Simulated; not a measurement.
Two structures of CH₉NOSi, closed shell, reached by relaxing down either side of one saddle point (PBE0-D4/def2-TZVP). Energies are electronic, without zero-point energy. Program: an electronic-structure code. Basis: def2-TZVPP and def2-QZVPP. Cores are frozen in the correlated methods. Extrapolation: Hartree–Fock as exp(−7.88 √X), correlation as X^−2.97. First:

Si1  (-1.191, 0.624, 0.430)
O2  (-0.365, -0.768, 0.090)
C3  (-0.629, -1.501, -1.082)
H4  (-2.649, 0.330, 0.288)
H5  (-0.863, 1.717, -0.521)
H6  (-0.895, 0.996, 1.829)
H7  (1.734, 0.107, 0.612)
N8  (1.939, 1.085, 0.781)
H9  (-0.079, -2.443, -1.031)
H10  (-0.304, -0.958, -1.977)
H11  (-1.697, -1.730, -1.184)
H12  (2.393, 1.155, 1.683)
H13  (2.606, 1.386, 0.082)
(Å)

Second:

```tsv
atom	x (Å)	y (Å)	z (Å)
Si1	-0.5132	1.6194	1.0721
O2	0.3518	-0.6315	-1.6449
C3	-0.2687	-1.8475	-1.3245
H4	-1.6141	0.6255	1.1045
H5	-0.6419	2.5219	-0.0961
H6	-0.5905	2.4381	2.3158
H7	0.6446	-0.2139	-0.8178
N8	0.9760	0.7383	0.8814
H9	0.4217	-2.5636	-0.8569
H10	-0.6314	-2.2931	-2.2527
H11	-1.1315	-1.7177	-0.6562
H12	1.1905	0.0414	1.5811
H13	1.8066	1.2827	0.6940
```

Problem. Which bonds change from the first to the second?

Solution. CH₆OSi ([CH3][O][SiH3]) + NH₃ → SiNH₅ ([NH2][SiH3]) + CH₄O ([CH3][OH]); bonds formed: Si1–N8, O2–H7; bonds broken: Si1–O2, H7–N8.

Problem. Give the saddle point's structure and its height above each. (Judge from chemistry; the value comes from the calculation.)

Solution. Computed: 33.20 kcal/mol above the first and 24.93 kcal/mol above the second (CCSD(T) at an estimated basis limit (MP2 extrapolated from triple and quadruple zeta, plus CCSD(T) − MP2 in triple zeta)).
```
13
angstrom
Si -0.5112 1.0337 0.5198
O 0.1374 -0.2898 -0.8623
C -0.4928 -1.4998 -1.1502
H -1.5189 -0.0075 0.8799
H -0.7551 1.9944 -0.5833
H -0.6881 1.9469 1.7200
H 1.1087 -0.1062 -0.0740
N 1.3069 0.6777 0.8353
H 0.1230 -2.3583 -0.8513
H -0.6907 -1.5857 -2.2241
H -1.4530 -1.5789 -0.6195
H 1.5045 0.3190 1.7607
H 1.9292 1.4545 0.6489
```

No T1 diagnostic of these runs exceeds 0.011.

Labels in which every atom is bracketed show which atoms are joined, not bond orders.

For scale, one of the runs: CCSD(T)/def2-TZVPP, 261 basis functions, launched by `dft run in.yaml --threads 4 --pin off --events-out ev --progress --plain --max-ram 9574MiB`. Time: 2.1 min of wall clock on 4 CPU threads of an Arm Neoverse V2; the host was shared. Peak host memory: 6.3 GiB.
